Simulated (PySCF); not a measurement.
Symmetry of computed structures. Method used: PBE0-D3(BJ)/def2-SVP geometry optimisation, gas phase, def2 core potentials past Kr in PySCF. The symmetry is that of the one conformer found, every atom within 0.08 Å of its image; none is proved a minimum here.

(1) cis-RuCl2(CO)4 (`[O+]#[C-]->[Ru]([Cl])([Cl])(<-[C-]#[O+])(<-[C-]#[O+])<-[C-]#[O+]`): symmetry, top, dipole?

(2) Point group, rotor type and polarity of `[O:1]=[CH:2][O:3][SiH2:4][F:5]` with O1–C2–O3–Si4 1°, C2–O3–Si4–F5 179°?

(3) `[SiH3][SiH3]`: symmetry, top, dipole?

Results:

(1) C2v; asymmetric top; symmetry number 2; 4 operations, which sort the 11 atoms into 6 sets; dipole 4.96 D; A, B, C = 671.1, 641.2, 621.4 MHz.

(2) Cs; near-prolate asymmetric top; symmetry number 1; 2 operations, which sort the 8 atoms into 7 sets; dipole 0.46 D, in the ab plane, which is the mirror; heavy atoms equivalent by symmetry: none.

(3) D3d; prolate symmetric top; symmetry number 6; 12 operations, which sort the 8 atoms into 2 sets; dipole forbidden by symmetry (computed 0.01 D); A, B, C = 42415, 5052, 5052 MHz.

Time and hardware: 3 timed runs behind this (PBE0-D3(BJ)/def2-SVP geometry optimisation; inputs of 8 to 11 atoms) took 17 s to 3.7 min of wall time each, on one thread of various Arm Neoverse processors. The hosts were shared with other jobs.
